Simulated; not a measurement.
Consider the substitution at a C–B bond: `B[CH]([SiH3])[ZnH]` + H–F → `F[CH]([SiH3])[ZnH]` + BH₃.

Program: an electronic-structure code. Geometries: PBE0-D4/def2-TZVP. ΔE: electronic, gas phase. CBS: MP2 limit from def2 TZ/QZ plus the TZ coupled-cluster correction, frozen cores. This one scheme is used for every species. Functionals use def2-TZVPP. B3LYP here is the variant with VWN-RPA as its local correlation; programs differ in this. Scalar relativity is left out up to krypton.

Is it downhill or uphill in electronic energy at CCSD(T)/CBS, and by how much? (Estimate.)

The program gave: Uphill: ΔE = +202.9 kJ/mol.

What do these levels give: PBE-D4, B3LYP-D4, r2SCAN, CCSD(T)/def2-TZVPP, HF/def2-QZVPP, HF/CBS(def2)? (Best estimate.)

The calculation gave: PBE-D4 191.3, B3LYP-D4 179.5, r2SCAN 192.1, CCSD(T)/def2-TZVPP 201.1, HF/def2-QZVPP 164.6, HF/CBS(def2) 164.6 kJ/mol.

Largest T1 diagnostic among the species: 0.015.

In def2-TZVPP, CCSD(T) changes the Hartree–Fock value by +36.9 kJ/mol (the triples alone add +4.8 kJ/mol) and MP2 changes it by +52.7 kJ/mol. From PBE to PBE0 (25 % exact exchange), in def2-TZVPP and without D4, ΔE moves by +8.4 kJ/mol.

Wall-clock times of runs on species here (2 to 11 atoms): CCSD(T)/def2-TZVPP single point (2 runs), 0.25 to 0.85 s each on 2 threads; PBE0-D4/def2-TZVP relaxation (4 runs), 0.76 to 39 s each on 2 to 4 threads. The processor was Arm Neoverse V2 (where recorded). Some hosts were shared with other jobs. The program was a development build.
